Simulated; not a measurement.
Reaction (formal hydrolysis of a C–N bond): `NC(F)([SiH3])S` + H₂O → `OC(F)([SiH3])S` + NH₃

Program: an electronic-structure code. Geometries: PBE0-D4/def2-TZVP. ΔE: electronic, gas phase. CBS: MP2 limit from def2 TZ/QZ plus the TZ coupled-cluster correction, frozen cores. This one scheme is used for every species. Functionals use def2-TZVPP. One conformer a species, not always the lowest.

| species | B2PLYP energy (Eh) |
| --- | --- |
| `NC(F)([SiH3])S` | -883.70407 |
| H₂O | -76.41329 |
| `OC(F)([SiH3])S` | -903.57790 |
| NH₃ | -56.53655 |

Q: Work out ΔE.

A: ΔE = (-903.57790) + (-56.53655) − (-883.70407) − (-76.41329) = 0.00291 Eh = +1.8 kcal/mol. CCSD(T)/CBS gives +3.1 kcal/mol.

Largest T1 diagnostic among the species: 0.013.

The D4 term adds +1.0 kcal/mol with B3LYP and +0.5 kcal/mol with PBE0; it sums over pairs of atoms, weighted by their polarisabilities, and B3LYP, whose exchange is more repulsive, gets the larger term. In def2-TZVPP, CCSD(T) changes the Hartree–Fock value by +1.8 kcal/mol (the triples alone add +0.1 kcal/mol) and MP2 changes it by +2.9 kcal/mol.

B3LYP here is the variant with VWN-RPA as its local correlation; programs differ in this.

Wall times of runs on species here (3 to 11 atoms): PBE0-D4/def2-TZVPP single point (4 runs), 0.2 to 3.4 s each; CCSD(T)/def2-TZVPP single point (4 runs), 0.3 s to 3.2 min each. They ran on 2 to 4 threads of various AMD EPYC and Arm Neoverse processors (where recorded). Some hosts were shared, so the times are rough. The program was a development build.
